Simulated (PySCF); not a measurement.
# Bond energies at r²SCAN/def2-TZVPP beside a composite method

PySCF, lowest determinants of a PBE0 search. The composite is CCSD(T) extrapolated to the basis-set limit from two correlation-consistent sets, with core-valence (CV) and scalar-relativistic (SR) terms as its label shows; it has no spin–orbit coupling and nothing beyond (T).

| species | state (unpaired electrons) | De r²SCAN (eV) | De composite (eV) | composite | dissociates to |
| --- | --- | --- | --- | --- | --- |
| AtCl | singlet (closed shell) | 2.34 | 2.36 | CCSD(T)/CBS(TQ)+CV | At + Cl |
| SeCl | doublet (π ↑) | 2.90 | 2.75 | CCSD(T)/CBS(TQ) | Se + Cl |
| ZnBr | doublet (σ ↑) | 2.14 | 1.70 | CCSD(T)/CBS(DT) | Zn + Br |
| BH | singlet (closed shell) | 3.44 | 3.69 | CCSD(T)/CBS(TQ)+CV+SR | B + H |
| SbF | triplet (π ↑↑) | 4.21 | 4.12 | CCSD(T)/CBS(DT) | Sb + F |
| PbH | doublet (π ↑) | 2.49 | 2.53 | CCSD(T)/CBS(DT) | H + Pb |
| ICl | singlet (closed shell) | 2.40 | 2.43 | CCSD(T)/CBS(TQ)+CV | I + Cl |
| NO | doublet (π ↑) | 6.60 | 6.58 | CCSD(T)/CBS(TQ)+CV+SR | N + O |

Task: Does r²SCAN bind more or less than the composite, by how much on average, and where is the difference largest?

Result: r²SCAN/def2-TZVPP binds more on average, method and basis taken together: the mean signed difference is +0.04 eV and the mean absolute one 0.13 eV; it is largest for ZnBr (+0.44 eV).

The molecules are drawn from runs that passed checks on state, spin purity and fit, so the hardest cases are missing and the errors look smaller than over all diatomics.

Correlated steps freeze the inner cores (1 to 14 orbitals); shallow outer-core shells are correlated. Spin–orbit coupling is left out, which matters for elements this heavy, above all for dissociation energies. Where the molecule has an RHF reference, its open-shell atoms are computed with UHF. States were picked by a PBE0 search and need not be the measured ground states.
